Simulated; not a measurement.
**Molecular dynamics of CH5AlBrCl**

input.yaml

```yaml
crystal:
  periodic: [false, false, false]
  atoms:
    - { symbol: Al, position_ang: [-0.035936, 0.179553, -0.026551] }
    - { symbol: H, position_ang: [-0.091615, -0.094067, 1.610887] }
    - { symbol: C, position_ang: [1.677487, 0.020286, -0.931682] }
    - { symbol: H, position_ang: [1.875327, -1.018574, -1.210831] }
    - { symbol: H, position_ang: [1.681831, 0.61243, -1.851132] }
    - { symbol: H, position_ang: [2.505431, 0.364228, -0.307442] }
    - { symbol: Cl, position_ang: [-1.898344, -0.24149, -0.926998] }
    - { symbol: Br, position_ang: [-0.178253, 2.583362, 1.100486] }
    - { symbol: H, position_ang: [-0.146426, 1.098372, 1.697165] }
basis:
  gaussian: { orbitals: def2-SVP }
hamiltonian:
  xc: hf
md:
  timestep: 0.5
  n_steps: 200
  ensemble: nve
  temperature: 300.0
  initial_velocities: maxwell_boltzmann
  seed: 11746
```

Run as:

```bash
$ dft run input.yaml --threads 2 --pin off --max-ram 3072MiB --backend cpu --events-out ev --progress --plain --runs-dir out
```

It starts at the highest image of a converged band, a first-order saddle point between two minima.

Output, in part (one step line in 7, the closing report, with atoms numbered from 0):

```
md step     0: t =     0.00 fs  T =   300.0 K  F+E_penalty+E_count = -90181.42260951 eV  E_kin = 0.271446 eV  conserved = -90181.15116351 eV  (35 SCF iters)
md step     7: t =     3.50 fs  T =   194.3 K  F+E_penalty+E_count = -90181.32587636 eV  E_kin = 0.175827 eV  conserved = -90181.15004954 eV  (34 SCF iters)
md step    14: t =     7.00 fs  T =   141.1 K  F+E_penalty+E_count = -90181.27694489 eV  E_kin = 0.127677 eV  conserved = -90181.14926813 eV  (34 SCF iters)
md step    21: t =    10.50 fs  T =   472.9 K  F+E_penalty+E_count = -90181.57937918 eV  E_kin = 0.427872 eV  conserved = -90181.15150723 eV  (34 SCF iters)
md step    28: t =    14.00 fs  T =   773.3 K  F+E_penalty+E_count = -90181.85050939 eV  E_kin = 0.699735 eV  conserved = -90181.15077393 eV  (34 SCF iters)
md step    35: t =    17.50 fs  T =  1097.0 K  F+E_penalty+E_count = -90182.14119197 eV  E_kin = 0.992559 eV  conserved = -90181.14863325 eV  (33 SCF iters)
md step    42: t =    21.00 fs  T =  1526.3 K  F+E_penalty+E_count = -90182.53024345 eV  E_kin = 1.381064 eV  conserved = -90181.14917957 eV  (33 SCF iters)
md step    49: t =    24.50 fs  T =  1670.8 K  F+E_penalty+E_count = -90182.66139377 eV  E_kin = 1.511768 eV  conserved = -90181.14962571 eV  (34 SCF iters)
md step    56: t =    28.00 fs  T =  1824.7 K  F+E_penalty+E_count = -90182.80193917 eV  E_kin = 1.651027 eV  conserved = -90181.15091262 eV  (33 SCF iters)
md step    63: t =    31.50 fs  T =  1966.7 K  F+E_penalty+E_count = -90182.93028098 eV  E_kin = 1.779532 eV  conserved = -90181.15074872 eV  (36 SCF iters)
md step    70: t =    35.00 fs  T =  2134.8 K  F+E_penalty+E_count = -90183.08572917 eV  E_kin = 1.931576 eV  conserved = -90181.15415344 eV  (35 SCF iters)
md step    77: t =    38.50 fs  T =  2132.8 K  F+E_penalty+E_count = -90183.08102007 eV  E_kin = 1.929836 eV  conserved = -90181.15118398 eV  (38 SCF iters)
md step    84: t =    42.00 fs  T =  2224.2 K  F+E_penalty+E_count = -90183.16747045 eV  E_kin = 2.012483 eV  conserved = -90181.15498743 eV  (37 SCF iters)
md step    91: t =    45.50 fs  T =  2132.8 K  F+E_penalty+E_count = -90183.08309502 eV  E_kin = 1.929755 eV  conserved = -90181.15333964 eV  (38 SCF iters)
md step    98: t =    49.00 fs  T =  1984.6 K  F+E_penalty+E_count = -90182.94934109 eV  E_kin = 1.795722 eV  conserved = -90181.15361886 eV  (37 SCF iters)
md step   105: t =    52.50 fs  T =  1937.6 K  F+E_penalty+E_count = -90182.90744021 eV  E_kin = 1.753199 eV  conserved = -90181.15424092 eV  (37 SCF iters)
md step   112: t =    56.00 fs  T =  1863.2 K  F+E_penalty+E_count = -90182.83902735 eV  E_kin = 1.685821 eV  conserved = -90181.15320593 eV  (37 SCF iters)
md step   119: t =    59.50 fs  T =  1813.5 K  F+E_penalty+E_count = -90182.79514166 eV  E_kin = 1.640921 eV  conserved = -90181.15422028 eV  (36 SCF iters)
md step   126: t =    63.00 fs  T =  1799.5 K  F+E_penalty+E_count = -90182.77989567 eV  E_kin = 1.628206 eV  conserved = -90181.15169015 eV  (32 SCF iters)
md step   133: t =    66.50 fs  T =  1838.9 K  F+E_penalty+E_count = -90182.81829382 eV  E_kin = 1.663845 eV  conserved = -90181.15444895 eV  (36 SCF iters)
md step   140: t =    70.00 fs  T =  1694.4 K  F+E_penalty+E_count = -90182.68334480 eV  E_kin = 1.533105 eV  conserved = -90181.15023956 eV  (33 SCF iters)
md step   147: t =    73.50 fs  T =  1698.1 K  F+E_penalty+E_count = -90182.68843034 eV  E_kin = 1.536440 eV  conserved = -90181.15198986 eV  (31 SCF iters)
md step   154: t =    77.00 fs  T =  1626.2 K  F+E_penalty+E_count = -90182.62143569 eV  E_kin = 1.471433 eV  conserved = -90181.15000221 eV  (33 SCF iters)
md step   161: t =    80.50 fs  T =  1536.1 K  F+E_penalty+E_count = -90182.53929893 eV  E_kin = 1.389897 eV  conserved = -90181.14940180 eV  (25 SCF iters)
md step   168: t =    84.00 fs  T =  1436.8 K  F+E_penalty+E_count = -90182.44881096 eV  E_kin = 1.300064 eV  conserved = -90181.14874662 eV  (26 SCF iters)
md step   175: t =    87.50 fs  T =  1466.5 K  F+E_penalty+E_count = -90182.47487498 eV  E_kin = 1.326947 eV  conserved = -90181.14792753 eV  (34 SCF iters)
md step   182: t =    91.00 fs  T =  1382.7 K  F+E_penalty+E_count = -90182.39980174 eV  E_kin = 1.251065 eV  conserved = -90181.14873702 eV  (26 SCF iters)
md step   189: t =    94.50 fs  T =  1367.9 K  F+E_penalty+E_count = -90182.38468684 eV  E_kin = 1.237701 eV  conserved = -90181.14698627 eV  (35 SCF iters)
md step   196: t =    98.00 fs  T =  1407.6 K  F+E_penalty+E_count = -90182.42271339 eV  E_kin = 1.273612 eV  conserved = -90181.14910122 eV  (33 SCF iters)
md step   200: t =   100.00 fs  T =  1550.3 K  F+E_penalty+E_count = -90182.55580322 eV  E_kin = 1.402768 eV  conserved = -90181.15303510 eV  (36 SCF iters)
Total energy: -90182.55580322 eV, -3314.1477978367 hartree
Atom 0 at     0.015894     0.875537    -0.601733 Å, force    -0.530105    -0.554083     2.019197 eV/Å
Atom 1 at    -0.734438    -7.140444     5.037399 Å, force     0.660632    -0.113180    -0.655340 eV/Å
Atom 2 at     1.702978    -0.215022    -0.606765 Å, force    -0.080695     1.129411    -1.257204 eV/Å
Atom 3 at     1.289863    -0.928879     0.065814 Å, force    -0.256908    -1.062747     0.866441 eV/Å
Atom 4 at     1.941722    -0.771083    -1.546282 Å, force     0.062619     0.676420     0.795306 eV/Å
Atom 5 at     2.581003     0.247066    -0.102051 Å, force    -0.596633    -0.236104    -0.724575 eV/Å
Atom 6 at    -1.876890    -0.242252    -0.724502 Å, force     1.190499     0.823200    -0.391423 eV/Å
Atom 7 at    -0.197295     2.595861     1.054941 Å, force     0.211181    -0.776050    -1.307742 eV/Å
Atom 8 at    -0.189699    -7.234076     4.497118 Å, force    -0.660590     0.113132     0.655340 eV/Å
Dipole moment:     0.490174    -0.070903    -0.535783 e Å
```

All steps were run. The conserved energy stayed within 0.49 meV per atom of its start (net change -0.21 meV per atom), so the integration is sound. The kinetic energy rose, since the run started high on the potential surface and went downhill. It ends in pieces (CH3AlBrCl + H2), so much of that is their flight and rotation, not heat. A run of 0.1 ps of so small a system gives no equilibrium averages. The orbitals stay closed-shell, which can raise the energy where a bond breaks towards radicals; this wasn't checked here.

Between its relaxed ends the band would form Al1–Br8, H2–H9 and break Al1–H2, Br8–H9. These pairs go: Al1–Br8 2.66 → 2.40 Å, H2–H9 1.20 → 0.77 Å, Al1–H2 1.66 → 9.83 Å, Br8–H9 1.60 → 10.42 Å. In the last frame they stand as after the step (other bonds may differ from the relaxed reactants and products). It ends as CH3AlBrCl + H2. Pairs count as bonded within 1.25 times the sum of covalent radii (0.12 Å more for H–H).

Last frame:

```xyz
9
Properties=species:S:1:pos:R:3
Al 0.016 0.875 -0.602
H -0.734 -7.140 5.037
C 1.703 -0.215 -0.607
H 1.290 -0.929 0.066
H 1.942 -0.771 -1.546
H 2.581 0.247 -0.102
Cl -1.877 -0.242 -0.725
Br -0.197 2.596 1.055
H -0.190 -7.234 4.497
```

Time of the run: 4.7 min on 2 threads of Arm Neoverse V1, on a shared host, peak memory 0.23 GiB.
